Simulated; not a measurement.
Cs, 55 electrons, occupied as [Xe] 6s1. Method: scalar-relativistic Kohn-Sham, PBE, spin-polarised, spherical densities, finite nucleus; open shells are filled with parallel spins first (spin-orbit coupling, left out, can overturn this in heavy ions); Fermi nuclear charge, rms radius 4.8041 fm; computed with a radial shooting solver on a logarithmic mesh with Libxc functionals.

Local quantities along the radius. ELF = 1/(1 + alpha^2) is the electron localisation function; alpha = (tau - tau_W)/tau_unif compares the Pauli kinetic energy density with that of the uniform gas (summed over spins). tau is taken from the large components.

r (bohr),ELF,alpha
0.002343,0.999,0.02631
0.003201,0.999,0.02960
0.004409,0.999,0.03556
0.006023,0.998,0.04595
0.008228,0.996,0.06554
0.01133,0.989,0.1076
0.01548,0.960,0.2042
0.02115,0.831,0.4510
0.02912,0.487,1.026
0.03979,0.321,1.455
0.05436,0.514,0.9716
0.07485,0.740,0.5921
0.1023,0.649,0.7357
0.1397,0.339,1.397
0.1924,0.527,0.9468
0.2628,0.762,0.5594
0.3591,0.463,1.078
0.4945,0.266,1.661
0.6756,0.756,0.5682
0.9229,0.603,0.8121
1.271,0.267,1.659
1.736,0.666,0.7088
2.372,0.762,0.5583
3.267,0.277,1.615
4.463,0.241,1.772
6.097,0.956,0.2153
8.396,1.000,0.02026
11.47,1.000,0.001670
15.67,1.000,0.0001011

On this mesh the ELF has minima near r = 0.040, 0.14, 0.42, 1.3, 3.8 bohr, which separate the shells, and maxima near 0.087 (0.74), 0.26 (0.76), 0.68 (0.76), 2.0 (0.79).

Timing: the calculation behind this needed 0.32 s on one thread of Arm Neoverse N1. The host was shared, so the time is rough.
